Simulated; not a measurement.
Reactions of `CC[Te]B(O)O`.

Gas-phase electronic energies from the program, PBE0-D4/def2-TZVP geometries. CBS: MP2 limit from def2 TZ/QZ plus the TZ coupled-cluster correction, frozen cores. This one scheme is used for every species. Double bonds are as drawn, so ΔE can hold a change between cis and trans. def2 core potentials past Kr. For Hf, Te outer-core shells are correlated without core-valence functions, which leaves a few kJ/mol of doubt a bond. Each species was taken in one conformer, which may not be the lowest.

(1) Order these by ΔE at CCSD(T)/CBS, lowest first. (Best estimate.)
A. `CC[Te]B(O)O` + `C/C=C/C` → `C/C=C(/C)CC` + `OB(O)[TeH]`
B. `CC[Te]B(O)O` + H₂O → `OB(O)O` + `CC[TeH]`
C. `CC[Te]B(O)O` + `C[N](C)[Hf]([OH])([Cl])[N](C)C` → `CC[O][Hf]([Cl])([N](C)C)[N](C)C` + `OB(O)[TeH]`
D. `CC[Te]B(O)O` + `[CH3][Al]([CH3])[OH]` → `[CH3][Al]([CH3])[O]B(O)O` + `CC[TeH]`
E. `CC[Te]B(O)O` + H₂S → `OB(O)S` + `CC[TeH]`
F. `CC[Te]B(O)O` + `[OH][AlH][Cl]` → `C[O][AlH][Cl]` + `C[Te]B(O)O`

Largest T1 diagnostic: 0.014, for `C[N](C)[Hf]([OH])([Cl])[N](C)C`.

Results:

(1) D (-88.8 kJ/mol), B (-78.8 kJ/mol), E (-10.1 kJ/mol), A (+8.5 kJ/mol), C (+47.0 kJ/mol), F (+59.7 kJ/mol).

Wall-clock times of runs on species here: PBE0-D4/def2-TZVP vibrational analysis (10 runs), 0.8 s to 4.7 min each. They ran on 2 to 4 threads of Arm Neoverse V1 (where recorded). Some shared hosts; development build.
